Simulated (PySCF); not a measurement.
Bonds: Tc1-Sn2, Tc1-C15, Tc1-C17, Tc1-C19, Tc1-C21, Tc1-C23, Sn2-C3, Sn2-C4, Sn2-C5, C15-O16, C17-O18, C19-O20, C21-O22, C23-O24. C3 carries H6, H7, H8; C4 carries H9, H10, H11; C5 carries H12, H13, H14.

How the numbers were obtained: σ from GIAO-B3LYP/pcSseg-1 (def2-TZVP on Sn, def2-TZVP on Tc), PBE0-D3(BJ)/def2-SVP structure, in PySCF 2.14.0 with density-fitted response routines (scalar relativity only through the core potential, isolated molecule, averaged over atoms made equivalent by symmetry, fast rotation or ring inversion, one conformer).

δ = σ(ref) − σ, references computed at the same level: 13C (179.24 ppm) and 1H (31.38 ppm) against TMS; 17O (334.04 ppm) vs H2O.

```tsv
atoms	nucleus	count	δ (ppm)
O18/O20/O22/O24	17O	4	443.1
O16	17O	1	425.5
C15	13C	1	218.3
H6/H7/H8/H9/H10/H11/H12/H13/H14	1H	9	?
C17/C19/C21/C23	13C	4	225.6
C3/C4/C5	13C	3	?
```

**Question.** Estimate the values marked ?.

**Answer.** 
- C3/C4/C5: -2.2 ppm, carbon bonded to Sn, 3 H
- H6/H7/H8/H9/H10/H11/H12/H13/H14: 0.36 ppm, hydrogen on a carbon bonded to Sn

Sn, Tc is described by an effective core potential, so it has no shielding of its own here; spin–orbit effects on the atoms bonded to it, which can be large, are absent, and the values of these neighbours are rough. Shifts are as computed, not scaled to solution data. Of 1328 compounds with measured shifts, 309 miss one by over three times the rms of a fit or turn the order of signals round; such compounds aren't used in these exercises. Signals without a measured value on file couldn't be tested in this way. Unscaled 17O shifts of doubly bonded oxygen tend to come out too high, by tens of ppm or more. Experimental scales use liquid or dissolved standards, which lie at an offset from isolated H2O (liquid H2O: subtract about 36 ppm).

The PySCF run behind this (24 atoms in its input) needed 1.7 min on 2 threads of Intel Xeon at 2.6 GHz, with a peak memory of 3.2 GiB. The host was shared, so the time is rough.
